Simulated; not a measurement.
```yaml
crystal:
  periodic: [false, false, false]
  atoms:
    - {symbol: W, position_ang: [1.035131, -1.321262, -0.470307]}
    - {symbol: W, position_ang: [-0.756033, 0.158790, -1.609778]}
    - {symbol: W, position_ang: [0.486662, 0.943296, 0.577230]}
    - {symbol: W, position_ang: [-1.365222, -0.808015, 0.712696]}
    - {symbol: S, position_ang: [-0.104029, 2.335180, -1.229715]}
    - {symbol: S, position_ang: [-0.194839, -2.821747, 0.820795]}
    - {symbol: S, position_ang: [-2.938241, -0.370088, -0.931749]}
    - {symbol: S, position_ang: [0.793172, -1.166046, -2.769995]}
    - {symbol: S, position_ang: [1.473540, 0.547907, 2.740809]}
    - {symbol: S, position_ang: [1.569869, 2.501994, 2.160025]}
basis:
  gaussian: {orbitals: def2-TZVP, initial_orbitals: start.molden}
total_charge: 1
magnetization: {spin_polarized: true, initial_magnetization: 3}
hamiltonian: {xc: {name: wB97X-V}}
scf: {omitted_lower_state_checks: [starts]}
output: {orbitals: {seedname: orbitals}}
```

The file start.molden holds the orbitals of an earlier run on this structure, at another level or in another basis.

```sh
$ dft run in.yaml --threads 4 --pin off --events-out ev --progress --plain --max-ram 6963MiB
```

Q: Does this run fit into the memory that it is given?

A: No. It has 382 basis functions, and the program plans for 10 GiB where 7 GiB are given.

The wB97X-V/def2-TZVP single point behind this (10 atoms in its input) lasted 10 s of wall time on 4 threads of Arm Neoverse V1. The host was shared, and the program was a development build.
